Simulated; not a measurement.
Input (CCSD(T)/def2-QZVPPD) for the barium atom in its excited 6s5d triplet state (the ground state is the 6s² singlet). The UHF reference is the determinant with the lowest coupled-cluster energy of those tried; it is a saddle point of the mean-field energy, not its minimum. A basis named .json is the Basis Set Exchange file of that set.

Input:
```yaml
crystal:
  periodic: [false, false, false]
  atoms:
    - {symbol: Ba, position_ang: [0.00000000, 0.00000000, 0.00000000]}
basis:
  gaussian:
    orbitals: def2-QZVPPD.json
magnetization: {spin_polarized: true, initial_magnetization: 2}
correlation: {method: ccsd_t, electrons: outside_noble_gas}
scf: {lower_state_search: full}
```

Output:

```
Functional definition: HF
integrals: 0.04 GiB planned
439 factors; integrals over basis functions are off by at most 1.6e-4 eV
mean field: 0.09 GiB planned
mean field evaluation 1: about -681.9017 eV, gradient 1.6e0 eV
mean field evaluation 2: about -681.9097 eV, gradient 1.6e0 eV
mean field evaluation 4: about -682.0692 eV, gradient 4.2e-1 eV
mean field evaluation 8: about -682.0841 eV, gradient 2.5e-2 eV
mean field evaluation 16: about -682.0840 eV, gradient 2.8e-1 eV
mean field evaluation 32: about -682.0849 eV, gradient 2.0e-2 eV
mean field evaluation 64: about -682.0840 eV, gradient 1.5e-4 eV
mean field evaluation 96: about -682.0729 eV, gradient 1.7e-6 eV
mean field evaluation 128: about -682.0847 eV, gradient 1.6e-2 eV
mean field evaluation 160: about -682.0843 eV, gradient 1.4e-1 eV
mean field evaluation 192: about -682.0849 eV, gradient 2.3e-4 eV
mean field evaluation 224: about -682.0829 eV, gradient 3.4e-1 eV
mean field evaluation 256: about -682.0727 eV, gradient 1.7e-6 eV
mean field evaluation 288: about -658.2109 eV, gradient 1.4e1 eV
mean field evaluation 320: about -682.0726 eV, gradient 1.5e-1 eV
mean field evaluation 352: about -682.0840 eV, gradient 8.5e-3 eV
mean field evaluation 384: about -682.0727 eV, gradient 1.2e-3 eV
mean field evaluation 416: about -682.0776 eV, gradient 2.5e-1 eV
mean field evaluation 448: about -682.0779 eV, gradient 2.6e-2 eV
mean field evaluation 480: about -682.0817 eV, gradient 2.0e-2 eV
mean field evaluation 512: about -680.5096 eV, gradient 2.3e0 eV
mean field evaluation 544: about -680.5413 eV, gradient 3.1e-3 eV
mean field evaluation 576: about -680.4710 eV, gradient 2.0e-4 eV
mean field evaluation 608: about -680.5306 eV, gradient 1.0e-1 eV
mean field evaluation 640: about -680.4591 eV, gradient 6.7e-2 eV
mean field evaluation 672: about -680.4507 eV, gradient 1.5e-1 eV
mean field evaluation 704: about -680.4551 eV, gradient 5.8e-2 eV
mean field evaluation 736: about -680.4838 eV, gradient 1.7e-1 eV
mean field evaluation 768: about -680.4604 eV, gradient 3.1e-1 eV
mean field evaluation 800: about -680.4616 eV, gradient 4.7e-2 eV
mean field evaluation 832: about -680.4717 eV, gradient 9.8e-2 eV
mean field evaluation 864: about -680.4585 eV, gradient 2.0e-2 eV
mean field evaluation 896: about -679.9582 eV, gradient 1.7e-1 eV
mean field evaluation 928: about -682.0840 eV, gradient 4.4e-3 eV
mean field evaluation 960: about -682.0725 eV, gradient 6.9e-2 eV
mean field evaluation 992: about -682.0727 eV, gradient 1.3e-3 eV
mean field evaluation 1024: about -680.4604 eV, gradient 1.0e-1 eV
mean field evaluation 1056: about -680.5413 eV, gradient 3.8e-4 eV
mean field evaluation 1088: about -682.0611 eV, gradient 1.2e-1 eV
mean field -682.08488954 eV, -25.0661573570 hartree, gradient 1.5e-6 eV, S^2 2.000785; 34 other end points of the search recorded, 0 dependent functions left out
determinant -682.08488954 eV, -25.0661573570 hartree, with singles and doubles -682.18840782 eV, -25.0699615834 hartree
determinant -682.08404912 eV, -25.0661264719 hartree, with singles and doubles -682.17602386 eV, -25.0695064814 hartree
determinant -682.07285537 eV, -25.0657151091 hartree, with singles and doubles -682.23879849 eV, -25.0718134064 hartree
determinant -682.07276192 eV, -25.0657116749 hartree, with singles and doubles -682.23938338 eV, -25.0718349007 hartree
determinant -682.07266676 eV, -25.0657081780 hartree, with singles and doubles -682.24129924 eV, -25.0719053075 hartree
determinant -680.54132688 eV, -25.0094324752 hartree, with singles and doubles -680.71501395 eV, -25.0158153574 hartree
determinant -680.47500683 eV, -25.0069952586 hartree, with singles and doubles -680.62817577 eV, -25.0126241131 hartree
determinant -680.47099705 eV, -25.0068479019 hartree, with singles and doubles -680.61865276 eV, -25.0122741491 hartree
determinant -680.46150819 eV, -25.0064991928 hartree, with singles and doubles -680.61965117 eV, -25.0123108398 hartree
determinant -680.45863080 eV, -25.0063934506 hartree, with singles and doubles -680.63052590 eV, -25.0127104789 hartree
determinant -680.44910823 eV, -25.0060435026 hartree, with singles and doubles -680.65748999 eV, -25.0137013911 hartree
determinant -680.06330966 eV, -24.9918656665 hartree, with singles and doubles -680.56927466 eV, -25.0104595374 hartree
determinant -679.54471669 eV, -24.9728077263 hartree, with singles and doubles -680.03355919 eV, -24.9907723568 hartree
determinant -682.08488954 eV, -25.0661573570 hartree, with singles and doubles -682.19957343 eV, -25.0703719119 hartree
determinant -682.08404912 eV, -25.0661264719 hartree, with singles and doubles -682.17866286 eV, -25.0696034628 hartree
determinant -682.07285537 eV, -25.0657151091 hartree, with singles and doubles -682.23951056 eV, -25.0718395746 hartree
determinant -682.07276192 eV, -25.0657116749 hartree, with singles and doubles -682.23962901 eV, -25.0718439276 hartree
determinant -682.07266676 eV, -25.0657081780 hartree, with singles and doubles -682.23974996 eV, -25.0718483724 hartree
4 core orbitals not correlated
reference -682.07266676 eV, -25.0657081780 hartree; 2, 0 occupied and 54, 56 virtual orbitals, 439 factors
second order -0.09427162 eV of doubles, -0.00000000 eV of singles
coupled cluster: 0.13 GiB planned
cycle   1  -0.16708292 eV  change    2.8e-7 eV  update   2.6e-6
cycle   2  -0.16708261 eV  change    3.2e-7 eV  update   1.9e-6
perturbative correction 0.00000000 eV, 0.0000000000 hartree
Total energy: -682.23974937 eV, -25.0718483506 hartree
```
